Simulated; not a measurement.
`CB(O)B(O)O` + NH₃ → `CB(N)O` + `OBO`  (cleavage of the B–B bond)

Program: an electronic-structure code. Geometries: PBE0-D4/def2-TZVP. ΔE: electronic, gas phase. CCSD(T)/CBS adds triple-zeta CCSD(T) − MP2 to the extrapolated MP2 energy (def2 sets, frozen cores). This one scheme is used for every species. DFT in def2-TZVPP. B3LYP here is the variant with VWN-RPA as its local correlation; programs differ in this. One conformer a species, not always the lowest.

`CB(O)B(O)O`:

```xyz
12

C     1.496   -0.059   -1.188
B     0.476    0.535   -0.163
O     0.633    1.832    0.219
B    -0.848   -0.329    0.533
O    -1.623    0.386    1.415
O    -1.093   -1.634    0.215
H     2.261    0.654   -1.503
H     0.970   -0.429   -2.075
H     1.989   -0.941   -0.763
H    -0.044    2.101    0.849
H    -2.366   -0.076    1.815
H    -1.850   -2.040    0.647
```

NH₃:

Cartesian coordinates in Å:
```
N 0.037 -0.253 -0.118
H -0.783 -0.232 0.475
H 0.827 0.013 0.457
H -0.081 0.472 -0.814
```

`CB(N)O`:

```xyz
10

C     0.254    0.758    0.899
B     0.018   -0.136   -0.380
N    -0.777   -1.293   -0.344
O     0.583    0.180   -1.597
H    -0.093    1.783    0.729
H    -0.254    0.385    1.790
H     1.322    0.827    1.136
H    -0.929   -1.864   -1.157
H    -1.236   -1.617    0.486
H     1.113    0.976   -1.562
```

`OBO`:

Cartesian coordinates in Å:
```
O -0.849 0.635 0.267
B 0.033 -0.334 -0.112
O 1.358 -0.061 -0.112
H -1.763 0.347 0.234
H -0.324 -1.427 -0.449
H 1.545 0.840 0.173
```

| level | ΔE (kcal/mol) | difference from CCSD(T)/CBS |
| --- | --- | --- |
| PBE-D4 | -33.2 | 1.6 |
| ωB97M-V | -36.0 | -1.2 |
| B2PLYP | -36.3 | -1.5 |
| PBE0 | -35.3 | -0.5 |
| B3LYP | -36.3 | -1.5 |
| HF/def2-TZVPP | -39.7 | -4.9 |
| SCS-MP2/def2-TZVPP | -36.3 | -1.5 |
| HF/def2-QZVPP | -39.8 | -5.0 |
| MP2/def2-QZVPP | -36.3 | -1.5 |
| MP2/CBS(def2) | -36.3 | -1.5 |
| CCSD(T)/CBS | -34.8 | 0 |

Largest T1 diagnostic among the species: 0.014.

From PBE to PBE0 (25 % exact exchange), in def2-TZVPP and without D4, ΔE moves by −1.6 kcal/mol. The D4 term adds +0.8 kcal/mol with B3LYP and +0.5 kcal/mol with PBE0; it sums over pairs of atoms, weighted by their polarisabilities, and B3LYP, whose exchange is more repulsive, gets the larger term.

CCSD(T)/CBS has its own doubt, a few kJ/mol and more with outer-core shells, so smaller differences from it don't rank the levels.

Wall times of runs on species here (4 to 12 atoms): PBE-D4/def2-TZVPP single point (4 runs), 1.1 to 3 s each on 2 to 4 threads; B97M-V/def2-TZVPP single point (3 runs), 1.2 to 10 s each on 2 to 4 threads; wB97M-V/def2-TZVPP single point (4 runs), 1.9 to 12 s each on 2 to 4 threads; MP2/def2-QZVPP single point, 28 s on 4 threads; CCSD(T)/def2-TZVPP single point (4 runs), 1.6 s to 4.9 min each on 2 to 4 threads, plus one NVIDIA H100 GPU for one of the runs; PBE0-D4/def2-TZVP vibrational analysis (3 runs), 7.5 s to 3 min each on 2 to 4 threads. They ran on AMD EPYC 7R13 or Arm Neoverse V2 (where recorded). Some hosts and some GPUs were shared, so the times are rough. The program was a development build.
